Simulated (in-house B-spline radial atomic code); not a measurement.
## Ionising Pu14+ with different functionals

Computed with an all-electron radial atomic-structure program (B-spline basis): scalar-relativistic (spin-free X2C) Hamiltonian, Fermi nucleus of rms radius 5.8948 fm, spin-polarised at highest spin, spherical fractional occupations for the functionals. The ionisation energy is the difference of two self-consistent energies, [Xe] 4f14 5d10 6s2 → [Xe] 4f14 5d10 6s1, without Breit or QED terms; ε is the level of the shell that loses the electron (its least bound occupied spin orbital). There is no spin-orbit coupling in this Hamiltonian.

```
   method           rung  ΔSCF (eV)  -ε(6s) (eV)
     RPBE            GGA     262.38       253.54
     BLYP            GGA     262.79       253.95
      PBE            GGA     262.65       253.82
     OLYP            GGA     262.54       253.79
    B3LYP  global hybrid     262.43       255.40
BHandHLYP  global hybrid     261.34       257.01
```

Task: Among the functionals, which spreads more, the ΔSCF values or the orbital energies?

Result: The orbital energies: ΔSCF values span about 1.46 eV and the orbital energies 3.48 eV.

Task: How do they compare with the NIST value?

Result: NIST lists 258 eV ± 3 (tabulated theory, ground level to ground level). Errors run from +3.34 to +4.79 eV; all lie within about twice that uncertainty, so the table can't rank the methods.

Run times: 6 timed runs behind this took 0.28 to 0.51 s of wall time each (median 0.35 s), on one thread (processor not recorded).
